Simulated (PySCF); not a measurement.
Geometry:
```
atom   x (Å)   y (Å)   z (Å)
 In1   0.206  -0.022   0.007
  O2   0.171   0.108   2.510
  C3  -1.090  -0.045   3.105
  C4   0.959   1.111   3.096
  H5  -1.613  -0.847   2.568
  H6  -1.686   0.884   3.034
  H7  -0.992  -0.325   4.170
  H8   0.468   2.100   3.031
  H9   1.161   0.882   4.158
 H10   1.909   1.147   2.548
 O11   0.200  -0.117  -2.490
 C12  -1.049   0.031  -3.113
 C13   1.021  -1.086  -3.085
 H14  -1.602   0.805  -2.565
 H15  -1.626  -0.912  -3.088
 H16  -0.927   0.347  -4.165
 H17   0.552  -2.087  -3.054
 H18   1.239  -0.826  -4.136
 H19   1.961  -1.115  -2.519
 H20   1.947   0.059   0.018
 H21  -0.762   1.434  -0.059
 H22  -0.608  -1.569   0.071
```

Geometry: PBE0-D3(BJ)/def2-SVP; GIAO shifts from PySCF 2.14.0 with density-fitted response routines, gas phase, scalar relativity only through the core potential, averaged over equivalent atoms.

At PBE0/pcSseg-1 (def2-TZVP on In) (227 basis functions, 2.4 min wall time on 1 thread of an AMD EPYC, shared host):
```
                                     atoms  δ (ppm)
                                    O2/O11      4.1
                             C3/C4/C12/C13     60.1
                               H20/H21/H22     4.88
H5/H6/H7/H8/H9/H10/H14/H15/H16/H17/H18/H19     3.18
```

Referencing at the same level of theory: H2O for 17O (σ = 334.56 ppm); TMS for 13C (σ = 184.41 ppm), 1H (σ = 31.27 ppm).

Task: Predict the values at KT2/pcSseg-1 (def2-TZVP on In) on the same geometry.

Result: 
| atoms | δ at KT2/pcSseg-1 (def2-TZVP on In) | change |
| --- | --- | --- |
| O2/O11 | 14.4 | +10.3 |
| C3/C4/C12/C13 | 61.5 | +1.4 |
| H20/H21/H22 | 5.18 | +0.30 |
| H5/H6/H7/H8/H9/H10/H14/H15/H16/H17/H18/H19 | 3.25 | +0.07 |

Chemical shifts δ = σref − σ; H2O for 17O (σref 330.66); 13C (σref 183.22), 1H (σref 31.18) vs TMS, all at this level.

The largest change is at O2/O11 (oxygen bonded to 2 C, In). Cost: 227 basis functions, 2.8 min wall time on 1 thread of an AMD EPYC, shared host.

In is described by an effective core potential, so it has no shielding of its own here; spin–orbit effects on the atoms bonded to it, which can be large, are absent, and the values of these neighbours are rough. Experimental scales use liquid or dissolved standards, which lie at an offset from isolated H2O (liquid H2O: subtract about 36 ppm).
